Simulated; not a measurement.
Results of a calculation; reference values are marked as such.
Q: Isoelectronic series with 17 electrons, all held in the configuration [Ne] 3s2 3p5, which need not be the ground one along the series. Level of theory: Dirac Kohn-Sham, PBEsol, spin-unpolarised, spherical densities, finite nucleus; open shells fill j = l - 1/2 first; Fermi nuclear charge, rms radius of each element as measured or else 0.836 A^(1/3) + 0.57 fm (a radial shooting solver on a logarithmic mesh with Libxc functionals). Total energies (hartree) and mean radii <r> (bohr):

ion    E (hartree)   3p3/2    3p1/2   3s1/2    2p3/2
Cl      -460.74331   1.847    1.837   1.537   0.4080
Ti5+    -845.61039  0.9969   0.9909  0.9549   0.2905
Co10+  -1353.70753  0.7016   0.6959  0.6959   0.2251
Ge15+  -1986.69792  0.5438   0.5377  0.5478   0.1836
Rb20+  -2746.96271  0.4444   0.4379  0.4512   0.1549
Mo25+  -3637.49963  0.3758   0.3687  0.3828   0.1339
Ag30+  -4661.97099  0.3254   0.3177  0.3318   0.1178
Te35+  -5824.77307  0.2868   0.2784  0.2921   0.1051
La40+   -7131.1731  0.2562   0.2471  0.2603  0.09477
Sm45+   -8587.4039  0.2313   0.2215  0.2341  0.08625
Ho50+  -10200.9629  0.2107   0.2001  0.2121  0.07907
Hf55+  -11980.7321  0.1933   0.1819  0.1933  0.07295
Ir60+  -13937.5017  0.1784   0.1662  0.1770  0.06765
Pb65+  -16084.1358  0.1655   0.1524  0.1627  0.06303
Fr70+  -18436.1900  0.1542   0.1401  0.1500  0.05895
U75+   -21013.2111  0.1442   0.1291  0.1386  0.05532
Bk80+  -23840.6784  0.1354   0.1191  0.1282  0.05207
No85+  -26947.8089  0.1274   0.1099  0.1187  0.04915
Bh90+  -30374.8724  0.1202   0.1014  0.1099  0.04650
Cn95+  -34172.8705  0.1137  0.09342  0.1017  0.04408

Estimate the row of Ts100+.

A: E (hartree) -38412.6331; 3p3/2 0.1077; 3p1/2 0.08583; 3s1/2 0.09402; 2p3/2 0.04187.

Cost: 21 timed runs behind this took 0.05 to 0.06 s of wall time each (median 0.05 s), on one thread (processor not recorded).
